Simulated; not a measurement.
Input (B2GP-PLYP/def2-TZVPD):

Input:
```yaml
crystal:
  periodic: [false, false, false]
  atoms:
    - {symbol: C, position_ang: [-2.22231308, -0.11713259, -0.57264292]}
    - {symbol: C, position_ang: [-1.09245782, -0.62128850, -0.15998845]}
    - {symbol: C, position_ang: [0.24645936, -0.22082959, -0.68769343]}
    - {symbol: Cl, position_ang: [1.28299656, 0.46535878, 0.63620203]}
    - {symbol: H, position_ang: [-3.27700219, -0.23250955, -0.38409267]}
    - {symbol: H, position_ang: [-1.08584117, -1.38963552, 0.61730499]}
    - {symbol: H, position_ang: [0.16493899, 0.54322610, -1.45422087]}
    - {symbol: H, position_ang: [0.79683194, -1.07667620, -1.07247715]}
basis:
  gaussian:
    orbitals: def2-TZVPD
hamiltonian:
  xc: {name: B2GP-PLYP}
magnetization: {spin_polarized: true, initial_magnetization: 1}
correlation: {electrons: outside_noble_gas}
```

End of the output:

```
integrals: 0.35 GiB planned
1273 factors; integrals over basis functions are off by at most 1.0e-3 eV
mean field: 1.47 GiB planned
mean field evaluation 1: about -15679.0206 eV, gradient 2.2e1 eV
mean field evaluation 2: about -15679.0715 eV, gradient 2.2e1 eV
mean field evaluation 4: about -15681.6600 eV, gradient 3.1e0 eV
mean field evaluation 8: about -15681.7364 eV, gradient 4.8e-1 eV
mean field evaluation 16: about -15681.7521 eV, gradient 9.4e-3 eV
mean field -15681.75207874 eV, -576.2937594204 hartree, gradient 9.4e-6 eV, S^2 0.789766; 0 other end points of the search recorded, 0 dependent functions left out
8 core orbitals not correlated
reference -15681.75220766 eV, -576.2937641582 hartree; 12, 11 occupied and 173, 174 virtual orbitals, 1273 factors
second order -20.04673553 eV of doubles, -0.00000000 eV of singles
Total energy: -15688.96903246 eV, -576.5589775776 hartree
```

It need not be the lowest isomer of its formula.
